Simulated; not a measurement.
Someone proposes this structure and relaxes it. [CH3]−, start shape: trigonal planar.

```xyz
4

C      0.0000     0.0000     0.0000
H      1.1154     0.0000     0.0000
H     -0.5577     0.9660     0.0000
H     -0.5577    -0.9660     0.0000
```
Charge -1, spin multiplicity 1.

### Question
What does the optimisation end at, by PBE-D3(BJ)/def2-TZVPD, restricted as run?

### Answer
After 4 energy evaluations the energy has fallen by 0.60 kcal/mol and the intended bonds are there, in a shape that is trigonal planar. The end point (D3h): first-order saddle, 802i cm⁻¹. The lowest imaginary mode moves mainly H2, H3, H4. The symmetry of the start probably held the run here.
Pushed off the saddle, the structure relaxes by a further 6.76 kcal/mol and now the bonds are those of the previous point, in a shape that is pyramidal, angles summing to 312° (now against before: sorted bond angles differing by up to 16°). The end point (C3v): minimum.

Final distances C1–H2 1.120 Å, C1–H3 1.120 Å, C1–H4 1.120 Å; angles at C1 104, 104, 104°.

Bonds are judged by distance (1.2 times the sum of covalent radii, 1.32 for bridging hydrogen, 1.5 where pieces are held stiffly; atoms across a flat four-ring of two O, N, S or halogen bridges, and doubly bridged s-block atoms, are not joined).
